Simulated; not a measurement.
`FCO[SiH2][SeH]` + `N=C[SiH](N)F` → `N=C[SiH2][SeH]` + `N[SiH](F)OCF`  (redistribution)

Gas-phase electronic energies from the program, PBE0-D4/def2-TZVP geometries. CBS: MP2 limit from def2 TZ/QZ plus the TZ coupled-cluster correction, frozen cores. Functionals use def2-TZVPP. B3LYP here is the variant with VWN-RPA as its local correlation; programs differ in this. For Se outer-core shells are correlated without core-valence functions, which leaves a few kJ/mol of doubt a bond. Scalar relativity is left out up to krypton. One conformer a species, not always the lowest.

```csv
level,ΔE (kcal/mol),difference from CCSD(T)/CBS
PBE-D4,-2.4,0.8
r2SCAN-D4,-3.1,0.1
PBE0-D4,-3.0,0.2
B3LYP-D4,-2.9,0.3
ωB97X-V,-2.8,0.4
ωB97M-V,-2.8,0.4
B2PLYP,-3.2,0.0
PBE,-2.6,0.6
r2SCAN,-3.2,0.0
PBE0,-3.2,0.0
B3LYP,-3.3,-0.1
HF/def2-TZVPP,-4.7,-1.5
MP2/def2-TZVPP,-3.2,0.0
SCS-MP2/def2-TZVPP,-3.3,-0.1
CCSD/def2-TZVPP,-3.5,-0.3
CCSD(T)/def2-TZVPP,-3.2,0.0
HF/def2-QZVPP,-4.8,-1.6
MP2/def2-QZVPP,-3.2,0.0
SCS-MP2/def2-QZVPP,-3.3,-0.1
HF/CBS(def2),-4.8,-1.6
MP2/CBS(def2),-3.2,0.0
CCSD/CBS(def2),-3.5,-0.3
CCSD(T)/CBS,-3.2,0
```

Largest T1 diagnostic among the species: 0.012.

In def2-TZVPP, CCSD(T) changes the Hartree–Fock value by +1.5 kcal/mol (the triples alone add +0.3 kcal/mol) and MP2 changes it by +1.5 kcal/mol.

CCSD(T)/CBS has its own doubt, a few kJ/mol and more with outer-core shells, so smaller differences from it don't rank the levels.

Wall-clock times of runs on species here (9 to 11 atoms): PBE-D4/def2-TZVPP single point (4 runs), 2.2 to 2.6 s each; r2SCAN-D4/def2-TZVPP single point (4 runs), 3.9 to 5.5 s each; MP2/def2-QZVPP single point (4 runs), 20 to 25 s each; CCSD(T)/def2-TZVPP single point (4 runs), 1.7 to 5.3 min each. They ran on 4 threads of various Arm Neoverse and Intel Xeon processors. The hosts were shared with other jobs. The program was a development build.
